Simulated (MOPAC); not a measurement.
A run for MOPAC: AM1 on GaH5O (SMILES O.[GaH3]), a point of a bond scan (R = 3.149 Å).

```
AM1 1SCF PRECISE CHARGE=0 THREADS=1
GaH5O

Ga    -0.45035278 1     0.23176608 1    -0.07145604 1
H     -0.85840856 1     1.18608448 1     2.90119662 1
H      0.14123042 1     1.26273649 1    -1.11585189 1
H     -1.22397120 1    -1.02507863 1    -0.61947991 1
O      1.46732448 1    -0.83528233 1     0.30113237 1
H      2.14119753 1    -0.23298389 1     0.63996426 1
H      1.81826432 1    -1.21608917 1    -0.51342440 1
```

The log:

```
*******************************************************************************
 **                                                                           **
 **                              MOPAC v23.2.5                                **
 **                                                                           **
 *******************************************************************************
 ** MOPAC's Digital Object Identifier: https://doi.org/10.5281/zenodo.6511958 **
 **                                                                           **
 ** Please cite the open-source release paper for use of this MOPAC version:  **
 ** J. E. Moussa and J. J. P. Stewart (2026)                                  **
 ** MOPAC: An open-source semiempirical molecular orbital program             **
 ** J. Open Source Softw., 11(119), 8025, https://doi.org/10.21105/joss.08025 **
 *******************************************************************************

                              AM1 CALCULATION RESULTS

 *******************************************************************************
 *  AM1        - The AM1 Hamiltonian to be used
 *
 *
 *
 *                 CHARGE ON SYSTEM = 0
 *
 *
 *
 *  PRECISE    - TIGHTER CRITERIA TO BE USED
 *  1SCF       - DO 1 SCF AND THEN STOP
 *  THREADS=1  - MULTI-THREADING NOT USED
 *  T=         - A TIME OF 172800.0 SECONDS REQUESTED
 *  DUMP=N     - RESTART FILE WRITTEN EVERY 7200.0 SECONDS REQUESTED
 *******************************************************************************
AM1 1SCF PRECISE CHARGE=0 THREADS=1
 GaH5O

   ATOM   CHEMICAL          X               Y               Z
  NUMBER   SYMBOL      (ANGSTROMS)     (ANGSTROMS)     (ANGSTROMS)

     1      Ga         -0.45035278  *   0.23176608  *  -0.07145604  *
     2       H         -0.85840856  *   1.18608448  *   2.90119662  *
     3       H          0.14123042  *   1.26273649  *  -1.11585189  *
     4       H         -1.22397120  *  -1.02507863  *  -0.61947991  *
     5       O          1.46732448  *  -0.83528233  *   0.30113237  *
     6       H          2.14119753  *  -0.23298389  *   0.63996426  *
     7       H          1.81826432  *  -1.21608917  *  -0.51342440  *



          CARTESIAN COORDINATES

    NO.       ATOM           X           Y           Z

     1        Ga         -0.4504      0.2318     -0.0715
     2         H         -0.8584      1.1861      2.9012
     3         H          0.1412      1.2627     -1.1159
     4         H         -1.2240     -1.0251     -0.6195
     5         O          1.4673     -0.8353      0.3011
     6         H          2.1412     -0.2330      0.6400
     7         H          1.8183     -1.2161     -0.5134

  H: (AM1): M.J.S. DEWAR ET AL, J. AM. CHEM. SOC. 107 3902-3909 (1985)
  O: (AM1): M.J.S. DEWAR ET AL, J. AM. CHEM. SOC. 107 3902-3909 (1985)
 Ga: (AM1): J. J. P. STEWART, J. MOL. MOD., 10, 155-164 (2004)

           Empirical Formula: H5 O Ga  =     7 atoms



      MOLECULAR POINT GROUP   :   C1


      RHF CALCULATION, NO. OF DOUBLY OCCUPIED LEVELS = 7


 -------------------------------------------------------------------------------
 AM1 1SCF PRECISE CHARGE=0 THREADS=1
 GaH5O



     1SCF WAS SPECIFIED, SO BFGS WAS NOT USED
     SCF FIELD WAS ACHIEVED


                              AM1 CALCULATION
                                                       MOPAC v23.2.5 Linux




          FINAL HEAT OF FORMATION =         57.72902 KCAL/MOL =     241.53821 KJ/MOL


          COSMO AREA              =        101.65 SQUARE ANGSTROMS
          COSMO VOLUME            =         79.04 CUBIC ANGSTROMS

          IONIZATION POTENTIAL    =          7.192524 EV
          HOMO LUMO ENERGIES (EV) =         -7.193 -2.026
          NO. OF FILLED LEVELS    =          7
          MOLECULAR WEIGHT        =         90.7739         POINT GROUP:  C1

          MOLECULAR DIMENSIONS (Angstroms)

            Atom       Atom       Distance
            H     7    H     2     4.95930
            H     6    H     4     3.63569
            H     3    O     5     2.50764


          SCF CALCULATIONS        =          1





   ATOM   CHEMICAL          X               Y               Z
  NUMBER   SYMBOL      (ANGSTROMS)     (ANGSTROMS)     (ANGSTROMS)

     1      Ga         -0.45035278  *   0.23176608  *  -0.07145604  *
     2       H         -0.85840856  *   1.18608448  *   2.90119662  *
     3       H          0.14123042  *   1.26273649  *  -1.11585189  *
     4       H         -1.22397120  *  -1.02507863  *  -0.61947991  *
     5       O          1.46732448  *  -0.83528233  *   0.30113237  *
     6       H          2.14119753  *  -0.23298389  *   0.63996426  *
     7       H          1.81826432  *  -1.21608917  *  -0.51342440  *

                             CARTESIAN COORDINATES

   1   Ga       -0.450352780     0.231766080    -0.071456040
   2    H       -0.858408560     1.186084480     2.901196620
   3    H        0.141230420     1.262736490    -1.115851890
   4    H       -1.223971200    -1.025078630    -0.619479910
   5    O        1.467324480    -0.835282330     0.301132370
   6    H        2.141197530    -0.232983890     0.639964260
   7    H        1.818264320    -1.216089170    -0.513424400


           Empirical Formula: H5 O Ga  =     7 atoms



      MOLECULAR POINT GROUP   :   C1


                  EIGENVALUES
 -38.50413 -20.09577 -16.96615 -14.68329 -12.32787 -11.46607  -7.19252  -2.02602
  -0.24352   1.38868   2.94500   3.27116   4.84449


              NET ATOMIC CHARGES AND DIPOLE CONTRIBUTIONS

  ATOM NO.   TYPE          CHARGE      No. of ELECS.   s-Pop       p-Pop
    1         Ga           0.020431        2.9796     0.13372     2.84585
    2          H          -0.005398        1.0054     1.00540
    3          H          -0.106841        1.1068     1.10684
    4          H          -0.068660        1.0687     1.06866
    5          O          -0.331761        6.3318     1.80447     4.52729
    6          H           0.238907        0.7611     0.76109
    7          H           0.253323        0.7467     0.74668
 DIPOLE           X         Y         Z       TOTAL
 POINT-CHG.     2.640    -0.734     0.324     2.760
 HYBRID         0.704     0.191    -0.246     0.770
 SUM            3.344    -0.543     0.078     3.389


          ATOMIC ORBITAL ELECTRON POPULATIONS

     Atom    s        px        py        pz
    1 Ga   0.13372   0.64173   1.01092   1.19319
    2  H   1.00540
    3  H   1.10684
    4  H   1.06866
    5  O   1.80447   1.45609   1.61791   1.45328
    6  H   0.76109
    7  H   0.74668

 **********************
 *                    *
 * JOB ENDED NORMALLY *
 *                    *
 **********************




 == MOPAC DONE ==
```

The run finished.

Cost: very roughly 0.010 core-seconds.
